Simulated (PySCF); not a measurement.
**Functional dependence of a UV spectrum**

Species: C2H7FOSi2.
SMILES: `F/C=C\[SiH2]O[SiH3]`

Linear-response calculations in the def2-SVPD basis (PySCF; singlets by full response, triplets Tamm–Dancoff, core orbitals frozen in the response; HF means time-dependent Hartree–Fock). 'Strongest' is the level of largest summed f among the singlets computed (10 roots, of which the last may lack a degenerate partner); it can jump between rows when another state enters that window. S1 is the lowest singlet of each run and needn't be the same state throughout; f(S1) is that of one state. Geometry: PBE0-D3(BJ)/def2-SVP, one conformer, isolated molecule.

```tsv
functional	kind	S1 (eV)	f(S1)	strongest (eV)	T1 (eV)	HOMO (eV)	gap (eV)	ionisation energy, ΔSCF (eV)
LDA	LDA	5.54	0.013	6.41	4.42	-6.82	4.99	9.88
PBE	GGA	5.68	0.017	6.56	4.24	-6.67	5.08	9.40
B3LYP	global hybrid, 20% exact exchange	6.44	0.079	7.04	4.22	-7.66	6.80	9.85
BHandHLYP	global hybrid, 50% exact exchange	7.03	0.347	7.03	4.09	-8.96	9.35	10.02
CAM-B3LYP	range-separated hybrid	6.87	0.275	6.87	4.17	-9.23	9.70	10.13
wB97X-D	range-separated hybrid	6.91	0.302	6.91	4.31	-9.75	10.92	10.08
LC-wPBE	range-separated hybrid	7.07	0.371	7.07	4.04	-10.59	12.22	10.23
HF	Hartree–Fock	7.28	0.485	7.28	3.62	-10.55	12.90	not settled
```

Question: What does PBE0 (global hybrid, 25% exact exchange) give?

Answer: S1 (eV) 6.59, f(S1) 0.107, strongest (eV) 6.92, T1 (eV) 4.16, HOMO (eV) -7.89, gap (eV) 7.25, ionisation energy, ΔSCF (eV) 9.88. S1 runs from 5.54 eV (LDA) to 7.28 eV (HF), a spread of 1.74 eV, while the orbital gap spreads over 7.9 eV. Along PBE (0%), B3LYP (20%), PBE0 (25%), BHandHLYP (50%), HF (100%) S1 rises with the share of exact exchange. −ε(HOMO) comes closest to its own ΔSCF ionisation energy with wB97X-D (-0.33 eV) and misses most with LDA (-3.07 eV). 'Not settled' means that the ion's SCF failed to converge or may have ended in another state than the lowest.

Time and hardware: 9 timed runs behind this (inputs of 13 atoms) needed 9.8 s to 2.1 min of wall time each (median 86 s), on one thread of Intel Xeon 6975P-C. Among them: TDDFT HF/def2-SVPD, 9.8 s; TDDFT LDA/def2-SVPD, 74 s; TDDFT B3LYP/def2-SVPD, 83 s; TDDFT PBE0/def2-SVPD, 98 s; TDDFT CAM-B3LYP/def2-SVPD, 1.9 min; TDDFT LC-wPBE/def2-SVPD, 2.1 min. This isn't a like-for-like benchmark. The hosts were shared with other jobs.
